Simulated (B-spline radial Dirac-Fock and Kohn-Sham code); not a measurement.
# Energy-loss ionisation edge L2 (2p1/2) of Br

System: neutral bromine, 1s2 2s2 2p6 3s2 3p6 3d10 4s2 4p5. Model: the first Born approximation with generalised oscillator strengths from a Dirac-Hartree-Slater potential (longitudinal and transverse terms; continuum final states only, so no white lines or fine structure). Program: an atomic code on a B-spline grid. The edge is taken at 1596.0 eV (tabulated value).

Input file task.json (cfg lists n, l and occupation; rrms is the nuclear radius in fm):

```json
{"items": [{
  "Z": 35,
  "q": 0,
  "cfg": [[1, 0, 2], [2, 0, 2], [2, 1, 6], [3, 0, 2], [3, 1, 6], [3, 2, 10], [4, 0, 2], [4, 1, 5]],
  "A": 79,
  "rrms": 4.1629,
  "do": "eels",
  "beams": [[60, 5], [60, 20], [80, 20], [80, 50], [100, 5], [100, 20], [100, 50], [120, 5], [120, 10], [120, 20], [120, 100], [200, 10], [300, 5], [300, 10]],
  "edges": {"L2": 1596.0}
}]}
```

Launch: `python xray2_run.py task.json out`

Edge shape dσ/dE in barn per eV:

```tsv
E − edge (eV)	60 kV, 5 mrad	80 kV, 50 mrad	100 kV, 50 mrad
1	0.0766	1.54	1.46
3	0.116	2.32	2.19
6	0.151	3.02	2.85
10	0.159	3.20	3.02
15	0.152	3.07	2.90
20	0.145	2.93	2.77
30	0.137	2.81	2.65
40	0.135	2.78	2.63
50	0.133	2.78	2.63
65	0.130	2.74	2.60
80	0.124	2.67	2.53
100	0.117	2.55	2.43
125	0.109	2.43	2.31
150	0.101	2.31	2.20
200	0.0871	2.08	1.99
250	0.0750	1.87	1.79
300	0.0650	1.69	1.62
```

For the first setting the maximum lies 10 eV above the edge. The intensity 300 eV above the edge is 41 % of the maximum.

Values without a named source are computed, but for edge energies of neutral atoms, which are taken from tables.
